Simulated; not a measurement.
Reaction (formal exchange of groups at a C–C bond): `OBCCCl` + `NC=O` → `NC(=O)CCl` + `CBO`

Calculated with an electronic-structure code (gas phase, PBE0-D4/def2-TZVP geometries, no zero-point term in ΔE). CBS: MP2 limit from def2 TZ/QZ plus the TZ coupled-cluster correction, frozen cores. This one scheme is used for every species. DFT in def2-TZVPP. One conformer a species, not always the lowest.

```
             level  ΔE (kJ/mol)
            PBE-D4        -27.3
           ωB97X-V        -25.2
SCS-MP2/def2-TZVPP        -20.5
      HF/CBS(def2)        -20.1
```

Question: What does CCSD(T)/CBS give? (Best estimate.)

Answer: The calculation gave: -23.3 kJ/mol. The listed levels differ from it by -4.0, -1.9, 2.8, 3.2 kJ/mol.

Largest T1 diagnostic among the species: 0.016.

CCSD(T)/CBS has its own doubt, a few kJ/mol and more with outer-core shells, so smaller differences from it don't rank the levels.

Wall-clock times of runs on species here: CCSD(T)/def2-TZVPP single point (4 runs), 1.8 s to 3.4 min each. They ran on 2 to 4 threads of various AMD EPYC and Arm Neoverse processors (where recorded). Some shared hosts; development build.
